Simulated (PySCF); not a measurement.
A survey of ¹⁹F NMR shifts

[PySCF 2.14.0 with density-fitted response routines: structure optimised with GFN2-xTB; GIAO PBE0/pcSseg-1 shieldings; one averaged value for each set of equivalent atoms; one conformer; no solvent model; non-relativistic]

Shieldings were converted by a linear fit to measured shifts: ¹⁹F: δ = 146.13 − 0.903σ +14.6 on sp3 carbon (rms 6.0 ppm, 223 shifts, 7.0 ppm with the 5 outliers that the fit left out vs CFCl3, solution or neat liquid). Occasional misses reach two or three times the rms, and more in compound classes unlike the fitted ones.

(1) Give the ¹⁹F shifts of `FC(F)C[C@H](F)C[SiH3]`, `COC(CC(F)F)OC`, `CCOC(F)(F)COC`.

(2) Order these by ¹⁹F shift, lowest first.
A. CC/C=C(/C)O[SiH2]CF
B. CSc1ccccc1F
C. C[Si](C)(C)C(F)(F)F

## Answers

(1) 
```tsv
compound	environment	δ (ppm)
[F:1][CH:2]([F:3])[CH2:4][C@H:5]([F:6])[CH2:7][SiH3:8]	F1: fluorine of a CF2 group	-120.3
[F:1][CH:2]([F:3])[CH2:4][C@H:5]([F:6])[CH2:7][SiH3:8]	F3: fluorine of a CF2 group	-122.9
[F:1][CH:2]([F:3])[CH2:4][C@H:5]([F:6])[CH2:7][SiH3:8]	F6: fluorine on an sp3 carbon	-184.1
COC(CC(F)F)OC	fluorine of a CF2 group (×2)	-121.3
CCOC(F)(F)COC	fluorine of a CF2 group (×2)	-72.0
```

(2) A (-264.8 ppm, fluorine on an sp3 carbon), B (-115.5 ppm, aryl fluorine), C (-69.0 ppm, fluorine of a CF3 group).

Timing: 6 timed runs behind this (PBE0/pcSseg-1 NMR shielding; inputs of 16 to 22 atoms) took 31 to 63 s of wall time each (median 51 s), on one thread of Arm Neoverse N1 or Arm Neoverse V2 (where recorded). Some hosts were shared with other jobs, which can slow a run.
